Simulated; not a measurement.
The tellurium ion Te3+, 49 electrons, occupied as [Kr] 4d10 5s1 5p(1/2: 2, 3/2: 0) (not the ground configuration).

All-electron calculation, Dirac Kohn-Sham, PBE, spin-unpolarised, spherical densities, finite nucleus; Fermi nuclear charge, rms radius 4.7423 fm. Program: a radial shooting solver on a logarithmic mesh with Libxc functionals.

Energy parts (eV):
total: -184880.670
kinetic: 195515.324
electron-nucleus: -447564.800
Hartree: 71933.728
exchange-correlation: -4764.922

Orbitals (lengths in bohr, moments of r in powers of bohr; r(max) is where P^2 peaks):
| orbital | occ. | eigenvalue (eV) | <r^4> | <1/r> | r(max) | <r^2> |
|---|---|---|---|---|---|---|
| 1s1/2 | 2 | -31636.97 | 2.872e-06 | 55.57 | 0.01793 | 0.001048 |
| 2s1/2 | 2 | -4877.262 | 0.0004916 | 12.94 | 0.1015 | 0.01688 |
| 2p1/2 | 2 | -4571.780 | 0.0003149 | 12.93 | 0.07795 | 0.01250 |
| 2p3/2 | 4 | -4297.286 | 0.0003752 | 11.96 | 0.08265 | 0.01379 |
| 3s1/2 | 2 | -996.3620 | 0.02141 | 4.603 | 0.2928 | 0.1185 |
| 3p1/2 | 2 | -870.7343 | 0.02054 | 4.513 | 0.2792 | 0.1133 |
| 3p3/2 | 4 | -819.5695 | 0.02353 | 4.275 | 0.2897 | 0.1215 |
| 3d3/2 | 4 | -597.9563 | 0.01946 | 4.127 | 0.2361 | 0.1029 |
| 3d5/2 | 6 | -587.2575 | 0.02031 | 4.066 | 0.2391 | 0.1053 |
| 4s1/2 | 2 | -196.1098 | 0.6433 | 1.836 | 0.7013 | 0.6601 |
| 4p1/2 | 2 | -152.9073 | 0.8162 | 1.724 | 0.7216 | 0.7310 |
| 4p3/2 | 4 | -143.1758 | 0.9385 | 1.647 | 0.7459 | 0.7835 |
| 4d3/2 | 4 | -74.1275 | 1.968 | 1.389 | 0.8050 | 1.071 |
| 4d5/2 | 6 | -72.6422 | 2.066 | 1.370 | 0.8138 | 1.097 |
| 5s1/2 | 1 | -43.2228 | 24.58 | 0.6822 | 1.724 | 4.106 |
| 5p1/2 | 2 | -32.9263 | 41.73 | 0.5948 | 1.933 | 5.304 |
| 5p3/2 | 0 | -31.6871 | 47.09 | 0.5738 | 1.999 | 5.645 |

The highest occupied level is 5p1/2 at -32.926 eV. Summed over all electrons, <r^2> = 33.60 bohr^2, which gives a Langevin (diamagnetic) susceptibility term of -26.6 x 10^-6 cm^3/mol. The density falls to 0.001 e/bohr^3 at r = 3.69 bohr. The electron density at the nucleus is 2.279e+05 e/bohr^3.

Timing: the calculation behind this took 0.16 s of wall time on one thread (processor not recorded).
